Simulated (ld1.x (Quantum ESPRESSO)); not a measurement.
Scattering properties, PAW potential for niobium (Nb)

- Element: niobium (Nb)
- Generator: ld1.x (Quantum ESPRESSO) 7.5
- Type: PAW
- Functional: LDA (PZ)
- Relativity: scalar-relativistic
- Frozen core: [Ar] 3d10
- Valence charge: 13
- Reference configuration: 4s2 4p6 4d3 5s2 5p0
- Partial waves: 4s (bound): rcut 1.90, rcutus 2.40 bohr; 5s (bound): rcut 1.90, rcutus 2.40 bohr; 4p (bound): rcut 1.95, rcutus 2.45 bohr; 5p (bound, empty): rcut 1.95, rcutus 2.45 bohr; 4d (bound): rcut 2.25, rcutus 2.55 bohr; 4d channel at 0.1 Ry: rcut 2.25, rcutus 2.55 bohr
- Local potential: all-electron potential smoothed inside 2.00 bohr (lloc = -1)
- Core correction: Bessel-smoothed model core inside 2.10 bohr
- Augmentation charge: BESSEL, radius 1.90 bohr

The phase is arctan(r·u′/u) with u = r·R(r), unwrapped; energies in Ry, scanned from -6 to 5 Ry. A pole is an energy at which the radial function vanishes at the test radius. The pseudo phase is shifted by a multiple of π to meet the all-electron one at the reference energy, and phase errors are pseudo minus all-electron; the curves can meet again beyond the range given. Levels narrower than the energy grid can be missing from the lists of poles.

```json
{"channel": "s", "radius (bohr)": "2.77", "reference energy (Ry)": "-0.36", "poles, all-electron": "-4.44, 2.23", "poles, pseudo": "-4.44, 2.31", "unbroken range about the reference energy with phases within 0.05 rad": "below 4.4", "phase error 1 Ry above the reference energy (rad)": "+0.003"}
{"channel": "p", "radius (bohr)": "2.77", "reference energy (Ry)": "-0.11", "poles, all-electron": "-2.62, 3.37", "poles, pseudo": "-2.62, -0.59, 1.83", "unbroken range about the reference energy with phases within 0.05 rad": "-0.4 to 0.2", "phase error 1 Ry above the reference energy (rad)": "-0.457"}
{"channel": "d", "radius (bohr)": "2.77", "reference energy (Ry)": "-0.35", "poles, all-electron": "0.12", "poles, pseudo": "0.12", "unbroken range about the reference energy with phases within 0.05 rad": "the whole range", "phase error 1 Ry above the reference energy (rad)": "-0.000"}
```

The ghost test of this file was not conclusive. Its overlap operator is not positive definite in a basis up to 400 Ry (lowest eigenvalue s -0.01, p -4.51), so the file is unfit for use: the generalised eigenproblem breaks down once the basis is large enough, and its test numbers describe a broken file.

Phases in the p channel:

| E (Ry) | all-electron | pseudo |
| --- | --- | --- |
| -6.00 | 1.411 | 4.557 |
| -5.48 | 1.402 | 4.548 |
| -4.96 | 1.391 | 4.538 |
| -4.44 | 1.376 | 4.524 |
| -3.92 | 1.354 | 4.505 |
| -3.40 | 1.313 | 4.468 |
| -2.88 | 1.000 | 4.178 |
| -2.36 | -1.726 | 1.429 |
| -1.84 | -1.805 | 1.359 |
| -1.32 | -1.867 | 1.313 |
| -0.80 | -1.952 | 1.289 |
| -0.28 | -2.111 | -2.121 |
| 0.24 | -2.514 | -2.598 |
| 0.76 | -3.557 | -4.061 |
| 1.28 | -4.249 | -4.552 |
| 1.80 | -4.486 | -4.706 |
| 2.32 | -4.597 | -4.792 |
| 2.84 | -4.664 | -4.861 |
| 3.36 | -4.712 | -4.931 |
| 3.88 | -4.751 | -5.021 |
| 4.40 | -4.789 | -5.162 |
| 4.92 | -4.831 | -5.430 |

The run behind this took 1.4 s of wall time on one thread (processor not recorded).
